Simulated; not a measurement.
```yaml
crystal:
  periodic: [false, false, false]
  atoms:
    - {symbol: C, position_ang: [2.163022, 0.293102, 1.014227]}
    - {symbol: C, position_ang: [1.094711, -0.046318, 0.615824]}
    - {symbol: C, position_ang: [-0.074398, 0.412699, 1.108133]}
    - {symbol: C, position_ang: [-1.581294, 0.112799, 0.594960]}
    - {symbol: C, position_ang: [-1.660966, 0.063627, -0.896494]}
    - {symbol: O, position_ang: [-1.779079, 1.541981, -1.571846]}
    - {symbol: C, position_ang: [-0.553551, -0.490050, -1.334554]}
    - {symbol: C, position_ang: [0.740520, -0.336568, -1.056747]}
    - {symbol: H, position_ang: [3.030797, -0.459230, 0.661599]}
    - {symbol: H, position_ang: [2.536207, 1.087851, 0.537966]}
    - {symbol: H, position_ang: [2.317809, -0.130465, 2.138032]}
    - {symbol: H, position_ang: [0.535119, -1.511136, 1.135164]}
    - {symbol: H, position_ang: [0.129730, 1.345617, 0.796932]}
    - {symbol: H, position_ang: [-0.285073, 0.420854, 2.273111]}
    - {symbol: H, position_ang: [-2.396160, 0.407430, 1.083030]}
    - {symbol: H, position_ang: [-1.975063, -1.136697, 0.954605]}
    - {symbol: H, position_ang: [-2.595928, -0.305800, -1.016045]}
    - {symbol: H, position_ang: [-0.706477, 1.772656, -0.924670]}
    - {symbol: H, position_ang: [-0.399214, -2.027823, -1.241391]}
    - {symbol: H, position_ang: [-0.683052, -0.703924, -2.367346]}
    - {symbol: H, position_ang: [1.593793, -0.908611, -1.559786]}
    - {symbol: H, position_ang: [1.052816, 0.604694, -1.503950]}
basis:
  gaussian: {orbitals: ANO-RCC-VTZP}
total_charge: 1
magnetization: {spin_polarized: true, initial_magnetization: 1}
hamiltonian: {xc: {name: CCSD(T)}}
output: {forces: true}
```

```sh
$ dft run in.yaml --threads 2 --pin off --events-out ev --progress --plain --max-ram 22528MiB --backend cuda --devices 0, --max-vram 18GiB
```

(1) How does the program answer? (An estimate is asked.)

Results:

(1) The program gave: The input was rejected before any iteration.
```
Error: YAML parse error: error: line 30 column 19: hamiltonian.xc: no functional is named "CCSD(T)"; the names, which are not case-sensitive, are SVWN5, SPW92, PBE, PBE0, PBEsol, revPBE, revPBE0, RPBE, rPW86-PBE, HSE06, wPBEh, LC-wPBE, HISS, HF, BLYP, B3LYP, B3LYP5, BHLYP, CAM-B3LYP, r2SCAN, r2SCANh, r2SCAN0, r2SCAN50, B97, wB97, wB97X, wB97X-V, B97M-V, wB97M-V, B2PLYP, B2GP-PLYP, PBE0-DH, PBE-QIDH
28 | total_charge: 1
29 | magnetization: {spin_polarized: true, initial_magnetization: 1}
30 | hamiltonian: {xc: {name: CCSD(T)}}
31 | output: {forces: true}
```

HSE06 is defined as in plane-wave codes.
